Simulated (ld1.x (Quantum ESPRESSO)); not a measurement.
Logarithmic derivatives: ytterbium, ultrasoft

| Item | Value |
| --- | --- |
| Element | Yb |
| Generator | ld1.x (Quantum ESPRESSO) 7.5 |
| Type | ultrasoft |
| Functional | PBEsol |
| Relativity | scalar-relativistic |
| Frozen core | [Xe] |
| Valence charge | 16 |
| Reference configuration | 4f13 5d0 6s0 6p0 (charge +3) |
| Partial waves | 6s (bound, empty): rcut 2.10, rcutus 2.40 bohr; 6s channel at 0.25 Ry: rcut 2.10, rcutus 2.40 bohr; 6p (bound, empty): rcut 1.90, rcutus 2.65 bohr; 6p channel at -0.8 Ry: rcut 1.90, rcutus 2.65 bohr; 5d (bound, empty): rcut 1.70, rcutus 1.90 bohr; 5d channel at 1.3 Ry: rcut 1.70, rcutus 1.90 bohr; 4f (bound): rcut 1.00, rcutus 1.25 bohr; 4f channel at 0.7 Ry: rcut 1.00, rcutus 1.25 bohr |
| Local potential | all-electron potential smoothed inside 1.85 bohr (lloc = -1) |
| Core correction | Bessel-smoothed model core inside 0.85 bohr |
| Augmentation charge | PSQ, radius 1.00 bohr |

The phase is arctan(r·u′/u) with u = r·R(r), unwrapped; energies in Ry, scanned from -5 to 5 Ry. A pole is an energy at which the radial function vanishes at the test radius. The pseudo phase is shifted by a multiple of π to meet the all-electron one at the reference energy, and phase errors are pseudo minus all-electron; the curves can meet again beyond the range given. Levels narrower than the energy grid can be missing from the lists of poles.

Question: For each channel, where are the poles, and over which energies does the pseudopotential scatter like the atom?

Answer:

```json
{"channel": "s", "radius (bohr)": "2.92", "reference energy (Ry)": "-1.77", "poles, all-electron": "0.11", "poles, pseudo": "0.11", "unbroken range about the reference energy with phases within 0.05 rad": "below 2.1", "phase error 1 Ry above the reference energy (rad)": "-0.002"}
{"channel": "p", "radius (bohr)": "2.92", "reference energy (Ry)": "-1.31", "poles, all-electron": "-4.13, 1.51", "poles, pseudo": "-4.01, 1.51", "unbroken range about the reference energy with phases within 0.05 rad": "-3.9 to 4.0", "phase error 1 Ry above the reference energy (rad)": "-0.000"}
{"channel": "d", "radius (bohr)": "2.92", "reference energy (Ry)": "-1.84", "poles, all-electron": "-1.37, 3.96", "poles, pseudo": "-1.37, 3.90", "unbroken range about the reference energy with phases within 0.05 rad": "the whole range", "phase error 1 Ry above the reference energy (rad)": "-0.000"}
{"channel": "f", "radius (bohr)": "2.92", "reference energy (Ry)": "-2.65", "poles, all-electron": "-2.64, 1.60", "poles, pseudo": "-2.64, 1.60", "unbroken range about the reference energy with phases within 0.05 rad": "below 4.0", "phase error 1 Ry above the reference energy (rad)": "+0.000"}
```

Note: ghost state, extra bound levels that the all-electron valence spectrum of the same l lacks: p at -55.2 eV (s, d not tested). A true bound ghost makes a file unfit for plane-wave use. Its overlap operator is not positive definite in a basis up to 400 Ry (lowest eigenvalue s -0.05, d -0.02), so the file is unfit for use: the generalised eigenproblem breaks down once the basis is large enough, and its test numbers describe a broken file.

Phases in the s channel:

```json
{"E (Ry)": "-5.00", "all-electron": "1.362", "pseudo": "1.355"}
{"E (Ry)": "-4.74", "all-electron": "1.349", "pseudo": "1.343"}
{"E (Ry)": "-4.48", "all-electron": "1.335", "pseudo": "1.329"}
{"E (Ry)": "-4.22", "all-electron": "1.318", "pseudo": "1.313"}
{"E (Ry)": "-3.96", "all-electron": "1.298", "pseudo": "1.292"}
{"E (Ry)": "-3.70", "all-electron": "1.272", "pseudo": "1.266"}
{"E (Ry)": "-3.44", "all-electron": "1.238", "pseudo": "1.233"}
{"E (Ry)": "-3.18", "all-electron": "1.193", "pseudo": "1.188"}
{"E (Ry)": "-2.92", "all-electron": "1.127", "pseudo": "1.122"}
{"E (Ry)": "-2.66", "all-electron": "1.025", "pseudo": "1.020"}
{"E (Ry)": "-2.40", "all-electron": "0.844", "pseudo": "0.840"}
{"E (Ry)": "-2.14", "all-electron": "0.483", "pseudo": "0.480"}
{"E (Ry)": "-1.88", "all-electron": "-0.185", "pseudo": "-0.185"}
{"E (Ry)": "-1.62", "all-electron": "-0.813", "pseudo": "-0.814"}
{"E (Ry)": "-1.36", "all-electron": "-1.139", "pseudo": "-1.140"}
{"E (Ry)": "-1.10", "all-electron": "-1.305", "pseudo": "-1.307"}
{"E (Ry)": "-0.84", "all-electron": "-1.403", "pseudo": "-1.404"}
{"E (Ry)": "-0.58", "all-electron": "-1.467", "pseudo": "-1.468"}
{"E (Ry)": "-0.32", "all-electron": "-1.514", "pseudo": "-1.515"}
{"E (Ry)": "-0.06", "all-electron": "-1.550", "pseudo": "-1.551"}
{"E (Ry)": "0.20", "all-electron": "-1.581", "pseudo": "-1.581"}
{"E (Ry)": "0.46", "all-electron": "-1.607", "pseudo": "-1.607"}
{"E (Ry)": "0.72", "all-electron": "-1.632", "pseudo": "-1.633"}
{"E (Ry)": "0.98", "all-electron": "-1.656", "pseudo": "-1.659"}
{"E (Ry)": "1.24", "all-electron": "-1.680", "pseudo": "-1.688"}
{"E (Ry)": "1.50", "all-electron": "-1.707", "pseudo": "-1.721"}
{"E (Ry)": "1.76", "all-electron": "-1.736", "pseudo": "-1.762"}
{"E (Ry)": "2.02", "all-electron": "-1.772", "pseudo": "-1.817"}
{"E (Ry)": "2.28", "all-electron": "-1.817", "pseudo": "-1.897"}
{"E (Ry)": "2.54", "all-electron": "-1.877", "pseudo": "-2.029"}
{"E (Ry)": "2.80", "all-electron": "-1.967", "pseudo": "-2.282"}
{"E (Ry)": "3.06", "all-electron": "-2.115", "pseudo": "-2.833"}
{"E (Ry)": "3.32", "all-electron": "-2.395", "pseudo": "-3.620"}
{"E (Ry)": "3.58", "all-electron": "-2.949", "pseudo": "-4.083"}
{"E (Ry)": "3.84", "all-electron": "-3.648", "pseudo": "-4.296"}
{"E (Ry)": "4.10", "all-electron": "-4.071", "pseudo": "-4.410"}
{"E (Ry)": "4.36", "all-electron": "-4.281", "pseudo": "-4.481"}
{"E (Ry)": "4.62", "all-electron": "-4.398", "pseudo": "-4.528"}
{"E (Ry)": "4.88", "all-electron": "-4.472", "pseudo": "-4.563"}
```

The calculation behind this took 1.3 s of wall time on one thread (processor not recorded).
